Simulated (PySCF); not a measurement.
# Dipole moment and polarisability of trans-RuCl2(CO)4

Compound: trans-RuCl2(CO)4, C4Cl2O4Ru (singlet state).
Structure used (PBE0-D3(BJ)/def2-SVP), in Å, numbered top down from 1:
```
atom  x, y, z in Å
Ru1    0.0084   -0.0077    0.0030
Cl2    0.0551   -0.0024    2.4074
Cl3   -0.0409   -0.0066   -2.4014
C4     1.9648   -0.0200   -0.0361
O5     3.0948   -0.0271   -0.0598
C6    -1.9491    0.0030    0.0310
O7    -3.0794    0.0085    0.0410
C8     0.0208    1.9493    0.0020
O9     0.0318    3.0795    0.0004
C10   -0.0015   -1.9660    0.0149
O11   -0.0065   -3.0961    0.0285
```

Level: CAM-B3LYP/def2-SVPD (PySCF), static field, nuclei fixed, core orbitals frozen in the response. The polarisability tensor in these axes (au):

```
x   119.60   0.02   0.26
y     0.02 119.58  -0.15
z     0.26  -0.15 124.31
```

Diagonalise the tensor; give its mean and Δα, where Δα² is half the sum of the squared differences of the eigenvalues.

Principal values 119.56, 119.61 and 124.33 au; mean 121.17 au = 17.95 Å³ = 19.98 × 10⁻⁴⁰ C²·m²/J; Δα = 4.74 au (4 % of the mean).

What is the dipole moment?

0.01 D; point group D4h allows none, and the residue is numerical.

What molar refraction does this α imply?

Lorentz–Lorenz: R = (4π/3)N_A α = 2.5225 cm³/(mol·Å³) × 17.95 Å³ = 45.3 cm³/mol, in the limit of long wavelengths.

Find the Langevin capture rate constant for NO+ (29.998 u) meeting this molecule (283.822 u), k = 2.342 × 10⁻⁹ cm³/s × √(α in Å³ / reduced mass in u).

The reduced mass is 27.13 u, so k = 1.91 × 10⁻⁹ cm³/s.

Refractivity n − 1 of an ideal gas of it at 273.15 K and 1 atm, from the electronic α?

N = p/kT = 2.6868 × 10¹⁹ cm⁻³, so n − 1 = 2π × N × 17.95 × 10⁻²⁴ cm³ = 3031 × 10⁻⁶ at long wavelengths.

Isolated species at its PBE0-D3(BJ)/def2-SVP geometry, gas phase. Atoms past krypton carry effective core potentials; spin–orbit coupling is left out.

The run behind these numbers computed excited states and ΔSCF ions as well. Time: 9.7 min wall (grids of density and orbitals included); peak memory 1.8 GiB. Hardware: Intel Xeon at 2.70 GHz, one thread, on a shared host.
